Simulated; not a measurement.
Polarisability of the dubnium ion Db2+, [Rn] 5f14 6d2 7s1, at imaginary frequency. Method: scalar-relativistic Kohn-Sham, PBE, spin-polarised, spherical densities, finite nucleus; open shells are filled with parallel spins first (spin-orbit coupling, left out, can overturn this in heavy ions); Fermi nuclear charge, rms radius 5.96 fm (estimated from 0.836 A^(1/3) + 0.57 fm); computed with a radial shooting solver on a logarithmic mesh with Libxc functionals. Response by self-consistent Sternheimer equations with the Hartree and adiabatic LDA kernel, the relativistic mass of each level held fixed and spin-orbit coupling left out.

w (hartree)  alpha1(iw) (bohr^3)
0.00266                    23.32
0.0143                     23.28
0.0360                     23.07
0.0697                     22.41
0.118                      20.96
0.186                      18.48
0.280                      15.18
0.413                      11.68
0.605                      8.553
0.892                      6.016
1.35                       4.026
2.12                       2.478
3.59                       1.320
6.94                      0.5353
17.5                      0.1232

Static values: alpha1 = 23.32 bohr^3 (3.456 angstrom^3; uncoupled 37.19). C6 = 188.9, triple-dipole C9 = 2898 atomic units. One-pole (London) frequency 4 C6 / (3 alpha1^2) = 0.463 hartree, against 0.715 for minus the highest occupied eigenvalue.

Timing: the run behind this needed 2.6 s on one thread (processor not recorded).
